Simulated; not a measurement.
Kohn–Sham single points on CH₇FO₂Si₂, SMILES `O[SiH2]C[SiH](O)F`.

```yaml
crystal:
  periodic: [false, false, false]
  atoms:
    - {symbol: O, position_ang: [-1.159200, -1.290504, -1.576706]}
    - {symbol: Si, position_ang: [-1.433986, 0.006806, -0.608101]}
    - {symbol: C, position_ang: [0.138849, 0.985212, -0.333968]}
    - {symbol: Si, position_ang: [1.416610, 0.022838, 0.593309]}
    - {symbol: O, position_ang: [0.989683, -0.239751, 2.144666]}
    - {symbol: F, position_ang: [1.540413, -1.387678, -0.179374]}
    - {symbol: H, position_ang: [-0.366605, -1.799851, -1.388303]}
    - {symbol: H, position_ang: [-1.936900, -0.413437, 0.737266]}
    - {symbol: H, position_ang: [-2.485026, 0.811028, -1.273566]}
    - {symbol: H, position_ang: [0.535557, 1.287555, -1.309434]}
    - {symbol: H, position_ang: [-0.092399, 1.897885, 0.227106]}
    - {symbol: H, position_ang: [2.770642, 0.606045, 0.632540]}
    - {symbol: H, position_ang: [0.082361, -0.486148, 2.334564]}
basis:
  gaussian: {orbitals: def2-TZVPP}
hamiltonian: {xc: pbe0, dispersion: d4}
output: {orbitals: {seedname: orbitals}}
```

```sh
$ dft run in.yaml --threads 2 --pin off --events-out ev --progress --plain --max-ram 22528MiB --backend cuda --devices 0, --max-vram 18GiB
```

It prints (some lines left out):

```
Functional definition: PBE0
1633 factors; their error is unknown
mean field evaluation 1: about -23698.9880 eV, gradient 8.6e1 eV
mean field evaluation 2: about -23686.3729 eV, gradient 1.2e2 eV
mean field evaluation 4: about -23711.3949 eV, gradient 5.5e0 eV
mean field evaluation 8: about -23711.4507 eV, gradient 8.5e-2 eV
mean field evaluation 16: about -23711.5021 eV, gradient 4.7e-5 eV
mean field -23711.50209692 eV, -871.3816298284 hartree, gradient 4.7e-5 eV, S^2 0.000000; 0 other end points of the search recorded, 0 dependent functions left out
reference -23711.50213052 eV, -871.3816310633 hartree; 33, 33 occupied and 273, 273 virtual orbitals, 1633 factors
Total energy: -23711.77153027 eV, -871.3915313216 hartree
```

Run time 1.7 s (2 threads of an AMD EPYC 7R13 on a shared host and a share of an NVIDIA H100 80 GB); peak host memory 0.82 GiB.

The same input with `hamiltonian: {xc: {name: wB97X-V}}` (abridged; 2.5 s):

```
Functional definition: wB97X-V
mean field evaluation 16: about -23721.5058 eV, gradient 2.0e-4 eV
mean field -23721.50583967 eV, -871.7492605938 hartree, gradient 5.2e-5 eV, S^2 0.000000
Total energy: -23721.50583746 eV, -871.7492605124 hartree
```
